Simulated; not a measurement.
Cost and result up the ladder for Nb(CH2)Cl3 (CH₂Cl₃Nb) (7 atoms). Total charge 0; singlet. Geometry: PBE-D4/def2-SVP.

| atom | x (Å) | y (Å) | z (Å) |
| --- | --- | --- | --- |
| Nb1 | 0.2669 | -0.3620 | 0.5582 |
| C2 | -0.4391 | 0.7426 | -0.8197 |
| H3 | 0.2069 | 1.2625 | -1.5560 |
| H4 | -1.5292 | 0.8570 | -0.9886 |
| Cl5 | -1.3123 | -0.4443 | 2.2098 |
| Cl6 | 2.3761 | 0.4024 | 0.9993 |
| Cl7 | 0.4306 | -2.4582 | -0.4031 |

The program on 4 threads of Intel Xeon Platinum 8488C on a shared host. Times are rough, and most runs start from the orbitals of an earlier one. No level here is sound enough to serve as a yardstick. Binding counts from free atoms at the same level (Nb sextet, C triplet, H doublet, Cl doublet; other spins of the atoms weren't run), without zero-point energy or a counterpoise term.

In the def2 sets Nb takes a core potential; there is no spin–orbit coupling. LC-ωPBE has ω = 0.4 bohr⁻¹.

Run but left out: HF/def2-TZVP, CCSD(T)/def2-TZVP (restricted singlet, unstable towards broken spin symmetry); B2PLYP/def2-TZVP (restricted singlet, unstable in another Hartree–Fock run and untested here).

| level | functions | wall time |
| --- | --- | --- |
| PBE-D4/def2-SVP | 109 | 0.75 s |
| LDA (SPW92)/def2-TZVP | 194 | 0.9 s |
| PBE0-D4/def2-SVP | 109 | 1.2 s |
| PBE-D4/def2-TZVP | 194 | 1.4 s |
| PBE-D4/def2-TZVPD | 233 | 2 s |
| LC-ωPBE/def2-TZVP | 194 | 2.1 s |
| PBE0-D4/def2-TZVP | 194 | 2.2 s |
| CAM-B3LYP-D4/def2-TZVP | 194 | 2.6 s |
| PBE0-D4/def2-TZVPD | 233 | 2.9 s |
| r2SCAN-D4/def2-TZVP (with forces) | 194 | 3 s |
| r2SCAN-D4/def2-TZVPD | 233 | 3.2 s |
| B97M-V/def2-TZVP | 194 | 4.7 s |
| ωB97M-V/def2-TZVP | 194 | 6 s |

(1) Estimate what each level gives for the binding energy per atom (eV).

Answers

(1) 
```
                            level  binding energy per atom (eV)                        remarks
                  PBE-D4/def2-SVP                          4.05  restricted SCF unstable in HF
            LDA (SPW92)/def2-TZVP                          4.49  restricted SCF unstable in HF
                 PBE0-D4/def2-SVP                          3.86  restricted SCF unstable in HF
                 PBE-D4/def2-TZVP                          4.00                              –
                PBE-D4/def2-TZVPD                          3.99  restricted SCF unstable in HF
                LC-ωPBE/def2-TZVP                          3.70  restricted SCF unstable in HF
                PBE0-D4/def2-TZVP                          3.83  restricted SCF unstable in HF
           CAM-B3LYP-D4/def2-TZVP                          3.81  restricted SCF unstable in HF
               PBE0-D4/def2-TZVPD                          3.83  restricted SCF unstable in HF
r2SCAN-D4/def2-TZVP (with forces)                          3.88  restricted SCF unstable in HF
             r2SCAN-D4/def2-TZVPD                          3.88  restricted SCF unstable in HF
                 B97M-V/def2-TZVP                          3.89  restricted SCF unstable in HF
                ωB97M-V/def2-TZVP                          3.82  restricted SCF unstable in HF
```
